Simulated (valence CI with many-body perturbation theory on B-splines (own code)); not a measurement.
## E1 transitions of Ra⁸⁰⁺

Method: valence CI with perturbative core correlation (CI+MBPT): six valence electrons over a frozen Dirac-Fock core [He], radial functions for each j: 9 s, 9 p, 8 d, 6 f, 3 g, 1 h, with the one-electron correlation potential Σ1, the two-electron term Σ2, the three-electron term Σ3, Breit, model QED; selected CI, second order for the rest, scaled by the run's own slope (own B-spline code, finite nucleus).

The last digits are not significant, and no measured levels were compared; by estimate large intervals hold to a few tenths of a per cent, small ones and those within an open d or f shell to about a per cent. Among the levels kept, up to 1900 cm⁻¹ of a level comes from second order outside the variational space, and about a tenth of that is noise between levels of different J, which matters for small intervals.

Lines 201 to 229 of 229 in falling wavelength, among levels below 130900 × 10³ cm⁻¹, chosen from the strongest by gf and those to the six lowest levels. Wavelengths and rates use the calculated energies. Electric multipoles are in the length gauge with retardation, E1 and E2 with the static RPA response of the core. Weak lines are less certain than strong ones. Lines between different terms over intervals too small for the method are left out, as are lines whose strength nearly cancels. The highest levels of a list are the least certain.

Levels are named by their leading jj configuration (3d3/2^4 stands for four electrons in 3d with j = 3/2), which in mixed levels can hold well under half, so a name can repeat and another be missing. Letters in brackets count levels of one name in rising energy.

| λ vac (nm) | Upper | Lower | A (s⁻¹) | S (a.u.) |
| --- | --- | --- | --- | --- |
| 0.09575 | (2s 2p1/2^2 2p3/2^2 3p1/2) J=1 [a] | (2s^2 2p1/2 2p3/2^3) J=2 | 1.08e+11 | 1.41e-07 |
| 0.09574 | (2s 2p1/2^2 2p3/2^2 3p1/2) J=1 [b] | (2s^2 2p1/2 2p3/2^3) J=2 | 1.01e+11 | 1.31e-07 |
| 0.09573 | (2s 2p1/2^2 2p3/2^2 3p1/2) J=2 [b] | (2s^2 2p1/2 2p3/2^3) J=2 | 6.16e+11 | 1.33e-06 |
| 0.09561 | (2s 2p1/2^2 2p3/2^2 3p1/2) J=1 [a] | (2s^2 2p1/2 2p3/2^3) J=1 | 2.83e+10 | 3.67e-08 |
| 0.09561 | (2s 2p1/2^2 2p3/2^2 3p1/2) J=1 [b] | (2s^2 2p1/2 2p3/2^3) J=1 | 1.67e+11 | 2.16e-07 |
| 0.09560 | (2s 2p1/2^2 2p3/2^2 3p1/2) J=0 | (2s^2 2p1/2 2p3/2^3) J=1 | 1.42e+12 | 6.14e-07 |
| 0.09560 | (2s 2p1/2^2 2p3/2^2 3p1/2) J=2 [b] | (2s^2 2p1/2 2p3/2^3) J=1 | 1.87e+11 | 4.04e-07 |
| 0.09274 | (2s^2 2p1/2^2 2p3/2 3d3/2) J=1 | (2s^2 2p1/2^2 2p3/2^2) J=0 | 2.99e+14 | 3.53e-04 |
| 0.09230 | (2s^2 2p1/2^2 2p3/2 3d3/2) J=2 | (2s^2 2p1/2^2 2p3/2^2) J=2 | 3.28e+14 | 6.36e-04 |
| 0.09223 | (2s^2 2p1/2^2 2p3/2 3d3/2) J=3 | (2s^2 2p1/2^2 2p3/2^2) J=2 | 1.07e+14 | 2.89e-04 |
| 0.09220 | (2s^2 2p1/2^2 2p3/2 3d3/2) J=1 | (2s^2 2p1/2^2 2p3/2^2) J=2 | 5.52e+14 | 6.41e-04 |
| 0.09103 | (2s^2 2p1/2^2 2p3/2 3d5/2) J=1 | (2s^2 2p1/2^2 2p3/2^2) J=0 | 2.94e+15 | 3.29e-03 |
| 0.09074 | (2s^2 2p1/2^2 2p3/2 3d5/2) J=2 | (2s^2 2p1/2^2 2p3/2^2) J=2 | 2.12e+15 | 3.91e-03 |
| 0.09062 | (2s^2 2p1/2^2 2p3/2 3d5/2) J=3 | (2s^2 2p1/2^2 2p3/2^2) J=2 | 4.77e+15 | 1.23e-02 |
| 0.09050 | (2s^2 2p1/2^2 2p3/2 3d5/2) J=1 | (2s^2 2p1/2^2 2p3/2^2) J=2 | 2.74e+14 | 3.00e-04 |
| 0.08102 | (2s^2 2p1/2 2p3/2^2 3s) J=1 [a] | (2s^2 2p1/2^2 2p3/2^2) J=0 | 2.06e+11 | 1.63e-07 |
| 0.08068 | (2s^2 2p1/2 2p3/2^2 3s) J=2 [a] | (2s^2 2p1/2^2 2p3/2^2) J=2 | 4.99e+13 | 6.47e-05 |
| 0.08060 | (2s^2 2p1/2 2p3/2^2 3s) J=1 [a] | (2s^2 2p1/2^2 2p3/2^2) J=2 | 1.05e+14 | 8.18e-05 |
| 0.08057 | (2s^2 2p1/2 2p3/2^2 3s) J=1 [b] | (2s^2 2p1/2^2 2p3/2^2) J=0 | 1.02e+14 | 7.90e-05 |
| 0.08056 | (2s^2 2p1/2 2p3/2^2 3s) J=3 | (2s^2 2p1/2^2 2p3/2^2) J=2 | 9.91e+13 | 1.79e-04 |
| 0.08050 | (2s^2 2p1/2 2p3/2^2 3s) J=2 [b] | (2s^2 2p1/2^2 2p3/2^2) J=2 | 5.31e+13 | 6.83e-05 |
| 0.08016 | (2s^2 2p1/2 2p3/2^2 3s) J=1 [b] | (2s^2 2p1/2^2 2p3/2^2) J=2 | 2.40e+11 | 1.83e-07 |
| 0.07747 | (2s 2p1/2^2 2p3/2^2 3p1/2) J=3 | (2s^2 2p1/2^2 2p3/2^2) J=2 | 1.07e+15 | 1.71e-03 |
| 0.07747 | (2s 2p1/2^2 2p3/2^2 3p1/2) J=2 [a] | (2s^2 2p1/2^2 2p3/2^2) J=2 | 4.33e+14 | 4.97e-04 |
| 0.07720 | (2s 2p1/2^2 2p3/2^2 3p1/2) J=1 [a] | (2s^2 2p1/2^2 2p3/2^2) J=0 | 1.07e+15 | 7.31e-04 |
| 0.07719 | (2s 2p1/2^2 2p3/2^2 3p1/2) J=1 [b] | (2s^2 2p1/2^2 2p3/2^2) J=0 | 1.86e+12 | 1.27e-06 |
| 0.07682 | (2s 2p1/2^2 2p3/2^2 3p1/2) J=1 [a] | (2s^2 2p1/2^2 2p3/2^2) J=2 | 6.78e+11 | 4.55e-07 |
| 0.07681 | (2s 2p1/2^2 2p3/2^2 3p1/2) J=1 [b] | (2s^2 2p1/2^2 2p3/2^2) J=2 | 1.09e+15 | 7.34e-04 |
| 0.07681 | (2s 2p1/2^2 2p3/2^2 3p1/2) J=2 [b] | (2s^2 2p1/2^2 2p3/2^2) J=2 | 6.51e+14 | 7.28e-04 |

Run time: the calculation behind this took 4.8 min on one thread of Intel Xeon at 2.3 GHz. The host was shared, so the time is rough.
